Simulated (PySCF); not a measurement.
**Two-component Hartree-Fock for No⁷⁵⁺ (nobelium, charge +75)**

Start: [Ar] 3d9; 3d3/2 filled at m_j = -3/2, -1/2, +1/2, +3/2; 3d5/2 filled at m_j = -3/2, -1/2, +1/2, +3/2, +5/2. Calculated with PySCF 2.14 in an uncontracted even-tempered set (15 s from 29 bohr⁻², ratio 2.8; 13 p from 38 bohr⁻², ratio 2.8; 8 d from 38 bohr⁻², ratio 2.8; 3 f from 130 bohr⁻², ratio 3): generalised Hartree-Fock with the X2C-1e Hamiltonian and a Gaussian nucleus; one run each with spin-orbit coupling (SO) switched off, then screened by Boettger's factors.

```
spinor shell  electrons  ε, spin-free (eV)  ε, screened SO (eV)  weight of nominal j (screened SO)  rms radius, screened SO (bohr)
       1s1/2          2          -155837.5            -155687.2                              1.000                          0.0129
       2s1/2          2           -34890.7             -34843.7                              1.000                          0.0524
       2p1/2          2           -28990.3             -33917.2                              1.000                          0.0434
       2p3/2          4           -28990.3             -27395.1                              1.000                          0.0542
       3s1/2          2           -12829.9             -12816.5                              1.000                           0.132
       3p1/2          2           -11175.5             -12416.1                              1.000                           0.124
       3p3/2          4           -11175.5             -10758.3                              1.000                           0.145
       3d3/2          4           -10009.0             -10198.9                              1.000                           0.123
       3d5/2          5           -10009.0              -9879.0                              1.000                           0.128
```

```json
{"quantity": "E (hartree)", "spin-free": "-30779.96070", "screened SO": "-30954.17607"}
{"quantity": "M_J", "spin-free": "5/2", "screened SO": "5/2"}
{"quantity": "⟨J²⟩", "spin-free": "8.750", "screened SO": "8.750"}
{"quantity": "⟨L²⟩", "spin-free": "6.000", "screened SO": "6.282"}
{"quantity": "⟨S²⟩", "spin-free": "0.750", "screened SO": "1.033"}
```

Each row is a mean over spinors that exchange with the open shell spreads, by up to 39.087 eV (3p3/2).

Breit and QED terms are absent; they matter most for the inner s and p1/2 levels.

Densities and radii are taken from the X2C orbitals without a picture-change correction, which distorts them close to the nucleus.

Without spin-orbit coupling the j labels of p, d and f shells carry no meaning; the spin-free column gives the mean over the occupied spinors of each nl shell.

Timing: two timed runs behind this took 6.3 s of wall time each, on one thread of Arm Neoverse V1. The hosts were shared, so the times are rough. Work shared with other runs, such as the integrals, isn't counted.
